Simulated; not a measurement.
Reaction (formal exchange of groups at a Te–C bond): `FC1N=C1[TeH]` + `C[CH2][AlH2]` → `C[CH2][AlH][TeH]` + `FC1C=N1`

Calculated with an electronic-structure code (gas phase, PBE0-D4/def2-TZVP geometries, no zero-point term in ΔE). CBS: MP2 limit from def2 TZ/QZ plus the TZ coupled-cluster correction, frozen cores. Functionals use def2-TZVPP. def2 core potentials past Kr. For Te outer-core shells are correlated without core-valence functions, which leaves a few kJ/mol of doubt a bond. Each species was taken in one conformer, which may not be the lowest.

CCSD(T)/CBS gives -146.3 kJ/mol.

(1) Another level gave -139.2 kJ/mol. Which?
A. HF/def2-TZVPP
B. PBE-D4/def2-TZVPP
C. r2SCAN-D4/def2-TZVPP
D. CCSD/def2-TZVPP

Largest T1 diagnostic among the species: 0.013.

Results:

(1) C. r2SCAN-D4 -139.2, PBE-D4 -133.6, CCSD/def2-TZVPP -144.3, HF/def2-TZVPP -151.8 kJ/mol.

From PBE to PBE0 (25 % exact exchange), in def2-TZVPP and without D4, ΔE moves by −10.3 kJ/mol. In def2-TZVPP, CCSD(T) changes the Hartree–Fock value by +9.9 kJ/mol (the triples alone add +2.4 kJ/mol) and MP2 changes it by +8.9 kJ/mol.

CCSD(T)/CBS has its own doubt, a few kJ/mol and more with outer-core shells, so smaller differences from it don't rank the levels.

Wall-clock times of runs on species here (6 to 11 atoms): PBE-D4/def2-TZVPP single point (4 runs), 1.4 to 2.3 s each; CCSD(T)/def2-TZVPP single point (4 runs), 18 s to 2.8 min each. They ran on 2 to 4 threads of Arm Neoverse V1 or Arm Neoverse V2 (where recorded). Some hosts were shared with other jobs. The program was a development build.
